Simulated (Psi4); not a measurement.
F₇Re (SMILES [F][Re]([F])([F])([F])([F])([F])[F]), closed-shell singlet (spin-restricted; a broken-symmetry or triplet state, which may lie lower with a bond this stretched, was not tried), at a GFN2-xTB geometry (such geometries of metal compounds can be far from the true shape) (core potentials on Re), with bond 4-1 at 1.6 times its length.

Input for Psi4:
```
memory 2 GB

molecule mol {
0 1
Re    0.000000    0.000000    0.000000
F     0.265481    1.806122   -0.292297
F     0.043808   -0.289320   -1.747939
F    -0.070092    0.462911    2.796703
F    -1.657493    0.800273   -0.174002
F     0.860310   -1.610841    0.288189
F    -1.289868   -1.311526    0.184757
F     1.821569    0.315972   -0.006647
}

set {
  basis def2-svp
  reference rks
}

energy('pbe')
print_variables()
```

### Question
What does this run give for the dipole moment, total energy, number of basis functions, nuclear repulsion energy?

### Answer

The dipole moment is 3.04 D. The total energy comes out as -776.0513 Eh. The number of basis functions is 130. The nuclear repulsion energy is 574.5608 Eh.
